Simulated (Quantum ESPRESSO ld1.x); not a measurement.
The americium ion Am71+, configuration [Ar] 3d6.

Method: scalar-relativistic Kohn-Sham, LDA (Slater exchange, VWN5 correlation), spin-polarised, spherical densities, point nucleus; open shells are filled with parallel spins first; computed with ld1.x of Quantum ESPRESSO 7.5.

Energy parts (eV):
| part | energy |
|---|---|
| total | -680747.2 |
| kinetic | 837642.3 |
| electron-nucleus | -1592921.2 |
| Hartree | 82202.6 |
| exchange-correlation | -7670.8 |

Orbitals (lengths in bohr, moments of r in powers of bohr):
| orbital | occ. | eigenvalue (eV) | <r^4> |
|---|---|---|---|
| 1s up | 1 | -130952 | 1.641e-07 |
| 1s down | 1 | -130951 | 1.640e-07 |
| 2s up | 1 | -29038.3 | 0.00002170 |
| 2s down | 1 | -29014.1 | 0.00002165 |
| 2p up | 3 | -24780.9 | 0.00002029 |
| 2p down | 3 | -24759.5 | 0.00002023 |
| 3s up | 1 | -10880.7 | 0.0006670 |
| 3s down | 1 | -10850.7 | 0.0006698 |
| 3p up | 3 | -9680.09 | 0.0007742 |
| 3p down | 3 | -9651.21 | 0.0007784 |
| 3d up | 5 | -8801.82 | 0.0005532 |
| 3d down | 1 | -8766.44 | 0.0005578 |

The highest occupied level is 3d down at -8766.4 eV. For comparison, the ionisation energy in NIST's Atomic Spectra Database is 8770 eV (theoretical). In exact Kohn-Sham theory the highest level is minus the ionisation energy; the functional's error, spin-orbit coupling or QED terms that a run lacks, the filling of open shells and the uncertainty of a tabulated value can all part the two. The density falls to 0.001 e/bohr^3 at r = 0.47 bohr.

Beside tabulated values, note that scalar-relativistic runs lack spin-orbit coupling.

Cost: the calculation behind this needed 0.99 s of wall time on one thread (processor not recorded).
